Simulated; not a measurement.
O II, 7 electrons, occupied as 1s1.5 2s2 2p3 3s0.5 (fractional occupations, a model configuration).

All-electron calculation, scalar-relativistic Kohn-Sham, LDA (Slater exchange, VWN5 correlation), spin-polarised, spherical densities, finite nucleus; open shells are filled with parallel spins first; Fermi nuclear charge, rms radius 2.6991 fm. Program: a radial shooting solver on a logarithmic mesh with Libxc functionals.

Energy parts (eV):
| part | energy |
|---|---|
| total | -1747.952 |
| kinetic | 1742.924 |
| electron-nucleus | -4063.684 |
| Hartree | 753.664 |
| exchange-correlation | -180.856 |

Orbitals (lengths in bohr, moments of r in powers of bohr; r(90%) holds 90 % of the orbital's charge):
orbital  occ.  eigenvalue (eV)    <r^2>  r(90%)
1s up       1        -574.6256  0.05194   0.351
1s down   0.5        -557.6581  0.05242   0.353
2s up       1         -48.9167    1.232    1.60
2s down     1         -42.1322    1.360    1.69
2p up       3         -34.4525    1.198    1.64
2p down     0         -27.3113    1.437    1.81
3s up     0.5          -8.4914    14.69    5.34
3s down     0          -7.2712    17.18    5.79
3p up       0          -6.0249    19.73    6.23
3p down     0          -5.0225    24.56    6.96
3d up       0          -3.0969    34.98    8.43
3d down     0          -2.6358    45.08    9.55
4s up       0          -2.7268    77.10    11.9
4s down     0          -2.4571    90.04    12.9

The highest occupied level is 3s up at -8.491 eV. The configuration is held as typed, so some empty levels lie below it. Spin moment in Bohr magnetons: 4. The electron density at the nucleus is 254 e/bohr^3 (large components only).

Cost: the run behind this took 0.08 s on one thread (processor not recorded).
